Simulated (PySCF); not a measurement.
Compound: TiF4(en), C2H8F4N2Ti (singlet state).
Structure used (PBE0-D3(BJ)/def2-SVP), in Å, numbered top down from 1:
```
atom  x, y, z in Å
Ti1   -1.206   -1.224    0.038
F2    -0.868   -0.883    1.778
F3    -0.915   -0.923   -1.718
N4     1.057   -0.925    0.012
C5     1.377    0.444   -0.378
C6     0.431    1.397    0.332
N7    -0.943    1.042   -0.004
H8     1.355   -1.133    0.965
H9     1.472   -1.609   -0.616
H10    2.424    0.721   -0.165
H11    1.225    0.517   -1.466
H12    0.542    1.284    1.421
H13    0.682    2.441    0.075
H14   -1.188    1.308   -0.957
H15   -1.616    1.462    0.635
F16   -2.941   -0.967    0.055
F17   -0.916   -2.953    0.054
```

Theory: TDDFT CAM-B3LYP/def2-SVPD, vertical, gas phase, core orbitals frozen in the response in PySCF 2.14.0, density-fitted response routines.

Frontier orbitals with the atoms that hold most of them (Löwdin shares over 4%, at most four atoms; ? is withheld):

| orbital | ε (eV) | atoms |
| --- | --- | --- |
| LUMO+2 | -0.25 | Ti1 79%, F2 7%, F3 7% |
| LUMO+1 | -0.40 | Ti1 80%, F2 6%, F3 6%, F16 4% |
| LUMO | -0.62 | ? |
| HOMO | ? | N7 28%, N4 26%, F3 6%, F2 6% |
| HOMO-1 | -10.48 | ? |
| HOMO-2 | -11.92 | F3 24%, F2 23%, F17 14%, F16 13% |
| HOMO-3 | -12.04 | F3 34%, F2 32%, F16 16%, F17 13% |

(1) Which atoms hold the LUMO, and with what shares?

(2) Which atoms hold the HOMO-1, and with what shares?

(3) What is the HOMO energy, and the HOMO–LUMO gap?

Answers

(1) Ti1 (bonded to 4 F and 2 N) 78%; F16 (bonded to Ti) 8%; F17 (bonded to Ti) 8%. By element: titanium 78%, fluorine 15% or more.

(2) N4 (bonded to C, Ti and 2 H) 22%; N7 (bonded to C, Ti and 2 H) 20%; C5 (bonded to C, N and 2 H) 9%; F2 (bonded to Ti) 9%. By element: nitrogen 42%, carbon 9% or more, fluorine 9% or more.

(3) ε(HOMO) = -10.41 eV; the gap is 9.79 eV (0.3598 hartree).

Problem. The HOMO–LUMO gap is 9.79 eV. Where does the response calculation put the lowest singlet, and from which orbitals?

Solution. S1 is at 5.86 eV (f = 0.020), 3.93 eV below the gap, made of HOMO→LUMO (97%). Without the coupling terms of the response equations the lowest excitation would equal the gap.

Problem. Give energy, strength and leading configuration of S1, S2, S3, S4 and S7, and follow the Löwdin shares of the leading atoms from the occupied to the empty orbital.

Solution. 
- S1 (5.86 eV, f 0.020), HOMO→LUMO (97%): N7 28% → at most 4%, N4 26% → at most 4%, Ti1 at most 7% → 78%, F16 at most 7% → 8%; the Löwdin share of titanium is at most 7% in HOMO and 78% in LUMO (ligand-to-metal charge transfer by this measure)
- S2 (5.99 eV, f 0.0051), HOMO-1→LUMO (95%): N4 22% → at most 4%, N7 20% → at most 4%, Ti1 at most 9% → 78%, F16 at most 9% → 8%; the Löwdin share of titanium is at most 9% in HOMO-1 and 78% in LUMO (ligand-to-metal charge transfer by this measure)
- S3 (6.07 eV, f 0.0035), HOMO→LUMO+1 (90%): N7 28% → at most 5%, N4 26% → at most 5%, Ti1 at most 7% → 80%, F2 6% → 6%; the Löwdin share of titanium is at most 7% in HOMO and 80% in LUMO+1 (ligand-to-metal charge transfer by this measure)
- S4 (6.08 eV, f 0.0001), HOMO-1→LUMO+1 (84%): N4 22% → at most 5%, N7 20% → at most 5%, Ti1 at most 9% → 80%, F2 9% → 6%; the Löwdin share of titanium is at most 9% in HOMO-1 and 80% in LUMO+1 (ligand-to-metal charge transfer by this measure)
- S7 (6.90 eV, f 0.0000), HOMO-2→LUMO (74%): F3 24% → at most 4%, F2 23% → at most 4%, Ti1 at most 13% → 78%, F16 13% → 8%; the Löwdin share of titanium is at most 13% in HOMO-2 and 78% in LUMO

On an AMD EPYC 7R43 with 2 threads, on a shared host, this took 2.4 min wall, 5.3 min CPU (grids of density and orbitals included) and 1.7 GiB of memory at its peak.
